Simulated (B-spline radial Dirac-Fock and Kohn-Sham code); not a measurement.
**Ionisation of each subshell: Pa⁶¹⁺**

System: the Pa⁶¹⁺ ion, configuration 1s2 2s2 2p6 3s2 3p6 3d10 4s2; nuclear rms radius 5.6995 fm (A = 231).

Input file task.json (cfg lists n, l and occupation; rrms is the nuclear radius in fm):

```json
{"items": [{
  "Z": 91,
  "q": 61,
  "cfg": [[1, 0, 2], [2, 0, 2], [2, 1, 6], [3, 0, 2], [3, 1, 6], [3, 2, 10], [4, 0, 2]],
  "A": 231,
  "rrms": 5.6995,
  "do": ["binding"]
}]}
```

Command: `python xray_run.py task.json out`

Calculated with a B-spline atomic structure program, using Dirac-Fock ΔSCF + Breit + QED. Electron correlation is not included. Energies are counted from the vacuum level.

All terms are in eV, carry their sign (relaxation lowers the binding energy) and add up to the binding energy; ⟨r⟩ is the mean radius of the orbital in the initial state.

```csv
subshell,−ε (Koopmans),relaxation,Breit,QED,binding energy,⟨r⟩ (bohr)
1s,117186.2,-59.04,-460.49,-246.43,116420.2,0.014
2s,24972.6,-21.36,-58.02,-40.72,24852.5,0.057
2p1/2,24193.1,-26.30,-95.24,-3.07,24068.4,0.047
2p3/2,20544.9,-21.29,-51.83,-5.34,20466.4,0.057
3s,8920.9,-3.64,-13.09,-10.02,8894.1,0.147
3p1/2,8575.1,-4.52,-21.20,-1.11,8548.3,0.138
3p3/2,7689.6,-3.39,-11.27,-1.56,7673.4,0.154
3d3/2,7170.5,-4.95,-10.01,0.61,7156.1,0.133
3d5/2,6988.5,-4.43,-6.95,0.16,6977.2,0.138
4s,4378.5,-0.33,-4.58,-3.43,4370.1,0.290
```

For the deepest level, K (1s), the Breit terms make up -0.396 % of the binding energy, QED -0.212 % and orbital relaxation -0.051 %.

Spin-orbit splittings: 2p 3602.0 eV, 3p 874.9 eV, 3d 178.9 eV.

Going to the tabulated ground configuration of the next ion removes an electron from N1 (4s), computed at 4370.1 eV. NIST lists 4370 ± 12 eV as the ionisation energy of this species (theoretical), -0.13 eV from the computed value, within the stated uncertainty.
